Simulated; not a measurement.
Results of a calculation; reference values are marked as such.
Species: Cm46+. Configuration: [Kr] 4d10 4f4.

Code: a radial shooting solver on a logarithmic mesh with Libxc functionals. Model: Dirac Kohn-Sham, PBE, spin-unpolarised, spherical densities, finite nucleus; open shells fill j = l - 1/2 first; Fermi nuclear charge, rms radius 5.8153 fm.

Energy parts (eV):
part                       energy
total                  -816196.83
kinetic                1030903.63
electron-nucleus      -2025887.28
Hartree                 190585.50
exchange-correlation    -11798.68

Orbitals (lengths in bohr, moments of r in powers of bohr; <r^-3> diverges for s and p1/2; r(max) is where P^2 peaks):
| orbital | occ. | eigenvalue (eV) | <r^-3> | r(max) |
|---|---|---|---|---|
| 1s1/2 | 2 | -130406.5 | - | 0.007511 |
| 2s1/2 | 2 | -26409.13 | - | 0.04546 |
| 2p1/2 | 2 | -25604.82 | - | 0.03201 |
| 2p3/2 | 4 | -20864.18 | 41310 | 0.04147 |
| 3s1/2 | 2 | -8245.587 | - | 0.1283 |
| 3p1/2 | 2 | -7876.156 | - | 0.1184 |
| 3p3/2 | 4 | -6758.636 | 10600 | 0.1369 |
| 3d3/2 | 4 | -6177.039 | 1890 | 0.1049 |
| 3d5/2 | 6 | -5955.383 | 1419 | 0.1097 |
| 4s1/2 | 2 | -3469.155 | - | 0.2785 |
| 4p1/2 | 2 | -3300.471 | - | 0.2731 |
| 4p3/2 | 4 | -2962.579 | 3311 | 0.3048 |
| 4d3/2 | 4 | -2698.410 | 580.3 | 0.2891 |
| 4d5/2 | 6 | -2632.972 | 427.4 | 0.2976 |
| 4f5/2 | 4 | -2306.732 | 116.0 | 0.2423 |
| 4f7/2 | 0 | -2286.975 | 108.6 | 0.2457 |

The highest occupied level is 4f5/2 at -2306.7 eV. The electron density at the nucleus is 8.656e+06 e/bohr^3. For comparison, the ionisation energy in NIST's Atomic Spectra Database is 2320 eV (theoretical). In exact Kohn-Sham theory the highest level is minus the ionisation energy, but local and semilocal functionals leave it too shallow, through self-interaction and a potential that decays too fast; potentials with the right tail come closer. The density falls to 0.001 e/bohr^3 at r = 0.90 bohr.

Beside tabulated values, note that spin-unpolarised runs miss the spin-polarisation part of the exchange energy of open shells.

The calculation behind this took 0.1 s of wall time on one thread (processor not recorded).
